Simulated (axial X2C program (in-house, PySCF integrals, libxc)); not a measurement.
# FrP⁺: cheaper levels and CCSD(T), 2c

Computed with an in-house relativistic program for diatomic molecules. Two-component (2c) means X2C with spin–orbit coupling and atomic mean-field two-electron Coulomb and Gaunt terms. Basis: Fr dyall-cv3z [16s18p12d6f1g], P dyall-v3z [8s7p2d1f] (cores contracted in-house); Gaussian nuclei, density fitting, unrestricted open shells. Masses: Fr 223.020 u, P 30.974 u.

State: Ω = 3/2 (⟨Sz⟩ = 1.50, ⟨Lz⟩ = 0.00 at HF); fragments Fr+ + P.

```
 level  Re (Å)  ωe (cm⁻¹)  De (eV)
  PBE0   3.907       54.5    0.104
    HF   4.283       38.6    0.056
   MP2   3.954       55.8    0.103
  CCSD   4.003       53.1    0.104
PBEsol   3.760       63.7    0.138
```

Correlated methods: 13 electrons correlated (number of frozen shells: Fr 5 s, 4 p, 3 d, 1 f; P 2 s, 1 p), 267 virtual spin orbitals or spinors in MP2, 90 natural virtuals in coupled cluster.

CCSD(T), same Hamiltonian and basis:

Re = 3.977 Å, ωe = 54.7 cm⁻¹, De = 0.10 eV; T1 = 0.004 (Lee–Taylor normalisation).

Q: Give the differences from CCSD(T) in the columns below.

A: 

```tsv
level	ΔRe (Å)	Δωe (cm⁻¹)
PBE0	-0.070	-0.2
HF	0.306	-16.1
MP2	-0.023	1.1
CCSD	0.026	-1.6
PBEsol	-0.217	9.0
```

One determinant describes the state; a PBE0 search over occupations chose it and may have missed a lower one. De is counted from the lowest determinant-based energies of the atoms at the same level, without counterpoise correction. Density functionals use the spin component along the axis (collinear). Coupled cluster ran in a truncated set of natural virtual spinors; the MP2 energy of the rest was added. (T) has no such correction and the atoms are truncated less, which lowers De at CCSD(T) by a hundredth of an eV or more. With several unpaired electrons one determinant need not be a pure state. This is the top spin component of a Σ state; components of lower Ω are not single determinants and can lie lower. The bond is weak, and without diffuse functions and with truncated virtuals even CCSD(T) can be tens of per cent off in De.

Run times: 5 timed runs behind this (inputs of 2 atoms) took 3.7 to 51 s of wall time each (median 15 s), on one thread of Arm Neoverse V1. The hosts were shared with other jobs, which can slow a run.
